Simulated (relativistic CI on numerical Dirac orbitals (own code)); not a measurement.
Sensitivity of the levels of Rf59+ to α and to the nuclear radius

Computed by Dirac-Coulomb-Breit CI, separate exchange-only KLI orbitals for each configuration, derivatives by finite differences, unscaled Slater integrals, QED left out (own radial code, finite nucleus).

Configuration list (outside the closed core [Ar] 3d10): 4s²4p⁶4d⁹, 4s²4p⁶4d⁸4f, 4s²4p⁵4d¹⁰, 4s²4p⁵4d⁹4f, 4s4p⁶4d¹⁰, 4s4p⁶4d⁹4f, 4s²4p⁶4d⁸5s, 4s²4p⁴4d¹⁰4f. Levels of other configurations are missing.

With x = (α/α₀)² − 1 an excitation energy changes as ω = ω₀ + qx; K = 2q/ω₀ is the relative enhancement. Terms are leading LS components, so labels can repeat. The field-shift factor is F = δν/δ⟨r²⟩ for the transition from the lowest level.

Lowest level 4s²4p⁶4d⁹ ²D5/2.

```csv
Level,ω₀ (cm⁻¹),q (cm⁻¹),F (GHz/fm²)
4s²4p⁶4d⁹ ²D3/2,836271,872400,138
4s²4p⁶4d⁸4f ²F°5/2,2714428,24350,252
4s²4p⁶4d⁸4f ⁴P°3/2,2735910,33410,254
4s²4p⁶4d⁸4f ⁴F°7/2,2744046,31930,255
4s²4p⁶4d⁸4f ²I°13/2,2768712,15110,255
4s²4p⁶4d⁸4f ⁴G°9/2,2783391,23630,256
4s²4p⁶4d⁸4f ²F°5/2,2787180,34070,255
4s²4p⁶4d⁸4f ⁴H°11/2,2802128,22000,256
4s²4p⁶4d⁸4f ²G°7/2,2829416,28200,252
4s²4p⁶4d⁸4f ²D°3/2,2836989,29270,257
4s²4p⁶4d⁸4f ²H°9/2,2862112,24540,257
4s²4p⁶4d⁸4f ²P°1/2,2869115,23980,256
4s²4p⁶4d⁸4f ²F°5/2,2954040,35710,262
```

At this charge energies of transitions that change n are usually good to better than 1 %, and those within a shell (Δn = 0) to a few per cent.

Problem. Which transition from the lowest level has the largest |K|?

Solution. 4s²4p⁶4d⁹ ²D3/2 at 836271 cm⁻¹, K = 2.09.
